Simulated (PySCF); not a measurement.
Ga, charge +1, triplet; M062X/aug-cc-pVDZ (PySCF).

Here is a job for PySCF.
```python
from pyscf import gto, scf, dft

mol = gto.Mole()
mol.atom = '''
    Ga    0.00000000    0.00000000    0.00000000
'''
mol.basis = 'aug-cc-pvdz'
mol.charge = 1
mol.spin = 2
mol.verbose = 4
mol.build()

mf = dft.ROKS(mol)
mf.xc = 'm062x'
mf.kernel()
```

It wrote (shortened):

```
PySCF version 2.14.0

[INPUT] verbose = 4
[INPUT] num. atoms = 1
[INPUT] num. electrons = 30
[INPUT] charge = 1
[INPUT] spin (= nelec alpha-beta = 2S) = 2
[INPUT] symmetry False subgroup None
[INPUT] Mole.unit = angstrom
[INPUT] Symbol           X                Y                Z      unit          X                Y                Z       unit  Magmom
[INPUT]  1 Ga     0.000000000000   0.000000000000   0.000000000000 AA    0.000000000000   0.000000000000   0.000000000000 Bohr   0.0

nuclear repulsion = 0
number of shells = 9
number of NR pGTOs = 86
number of NR cGTOs = 36
basis = aug-cc-pvdz
ecp = {}

******** <class 'pyscf.dft.roks.ROKS'> ********
method = ROKS
initial guess = minao
damping factor = 0
level_shift factor = 0
DIIS = <class 'pyscf.scf.diis.CDIIS'>
diis_start_cycle = 1
diis_space = 8
diis_damp = 0
SCF conv_tol = 1e-09
SCF conv_tol_grad = None
SCF max_cycles = 50
direct_scf = True
direct_scf_tol = 1e-13
num. doubly occ = 14  num. singly occ = 2
XC library pyscf.dft.libxc version 7.1.2
    S. Lehtola, C. Steigemann, M. J. T. Oliveira, and M. A. L. Marques,  SoftwareX 7, 1–5 (2018)
XC functionals = m062x
    Y. Zhao and D. G. Truhlar,  Theor. Chem. Acc. 120, 215 (2008)
    Y. Zhao and D. G. Truhlar,  Theor. Chem. Acc. 120, 215 (2008)
radial grids:
    Treutler-Ahlrichs [JCP 102, 346 (1995); DOI:10.1063/1.469408] (M4) radial grids

becke partition: Becke, JCP 88, 2547 (1988); DOI:10.1063/1.454033
pruning grids: <function nwchem_prune>
grids dens level: 3
symmetrized grids: False
atomic radii adjust function: <function treutler_atomic_radii_adjust>
small_rho_cutoff = 0
Set gradient conv threshold to 3.16228e-05
tot grids = 20904
init E= -1924.20432300023

WARN: HOMO -0.0382018755945818 >= LUMO -0.0382018755945812

cycle= 1 E= -1924.25968599338  delta_E= -0.0554  |g|= 0.201  |ddm|= 0.808

WARN: HOMO -0.358413699146328 >= LUMO -0.365771219368923

cycle= 2 E= -1924.34633233044  delta_E= -0.0866  |g|= 0.0815  |ddm|= 0.721
  HOMO = -0.324882482125452  LUMO = -0.290612464735363  gap/eV = 0.93253
cycle= 3 E= -1924.3479745328  delta_E= -0.00164  |g|= 0.0077  |ddm|= 0.0646
  HOMO = -0.330323248115659  LUMO = -0.282195137957971  gap/eV = 1.30963
cycle= 4 E= -1924.34800741474  delta_E= -3.29e-05  |g|= 0.00108  |ddm|= 0.0102
  HOMO = -0.331125352456979  LUMO = -0.282863248636295  gap/eV = 1.31328
cycle= 5 E= -1924.34800842708  delta_E= -1.01e-06  |g|= 9.75e-05  |ddm|= 0.00237
  HOMO = -0.331153685697654  LUMO = -0.282919661550944  gap/eV = 1.31251
cycle= 6 E= -1924.3480084364  delta_E= -9.33e-09  |g|= 7.72e-06  |ddm|= 0.000317
  HOMO = -0.331153654491433  LUMO = -0.28291070546936  gap/eV = 1.31276
cycle= 7 E= -1924.34800843648  delta_E= -7.44e-11  |g|= 1.2e-06  |ddm|= 2.6e-05
  HOMO = -0.331153863689975  LUMO = -0.282911080445665  gap/eV = 1.31275
Extra cycle  E= -1924.34800843648  delta_E= -2.73e-12  |g|= 2.71e-07  |ddm|= 4.33e-06
converged SCF energy = -1924.34800843648
```
